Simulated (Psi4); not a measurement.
CH6Si, charge +1, doublet, at a GFN2-xTB geometry (a state made from the parent by changing its charge; the spin is typed, not shown lowest); WB97X/6-31G* in Psi4 1.11.

Starting point, a job that works:

Here is a job for Psi4.
```
memory 2 GB

molecule {
1 2
Si   -0.66071676    0.06118779    0.05089248
C     1.28483350   -0.12038824   -0.09427836
H    -0.92510580   -1.15386917   -0.76598053
H    -0.61261775    1.54818426    0.04226087
H    -1.85540522   -0.06611071    0.93836651
H     1.56233549   -1.15194564    0.11557473
H     1.75878512    0.54673493    0.62368605
H     1.61304188    0.14270665   -1.10073220
}

set {
  basis 6-31g*
  reference uks
}

energy('wb97x')
print_variables()
```

It converges to -330.74752 Eh.

Edit:
```diff
   reference uks
+  maxiter 3
 }
```

Q: What does the program do after this edit?

A: maxiter is too small. The run doesn't converge: `Could not converge SCF iterations in 3 iterations.`.

Edit:
```diff
   reference uks
+  scf_typ df
 }
```

Q: Predict the outcome of the edited job.

A: An option was typed that Psi4 doesn't have. The program stops before any SCF cycle: `Fatal Error: SCF_TYP is not a valid option.`.

Edit:
```diff
-H     1.56233549   -1.15194564    0.11557473
+H     1.40970940   -0.58458907    0.00015553
```

Q: What happens when this is run?

A: Atom 6 was placed far too close to atom 2. The run ends without an error, but with the wrong result: -329.72918 Eh against -330.74752 Eh for the correct input (639.0 kcal/mol). Signs: nuclear repulsion 65.92 Eh in place of 61.62 Eh.

Edit:
```diff
-energy('wb97x')
+energy('wb9x')
 print_variables()
```

Q: What does the program do after this edit?

A: The functional is misspelt as wb9x. The program stops before any SCF cycle: `psi4.driver.p4util.exceptions.MissingMethodError: Method=wb9x is not available for any derivative level. Did you mean? wb97 wb97x wb97xv`.
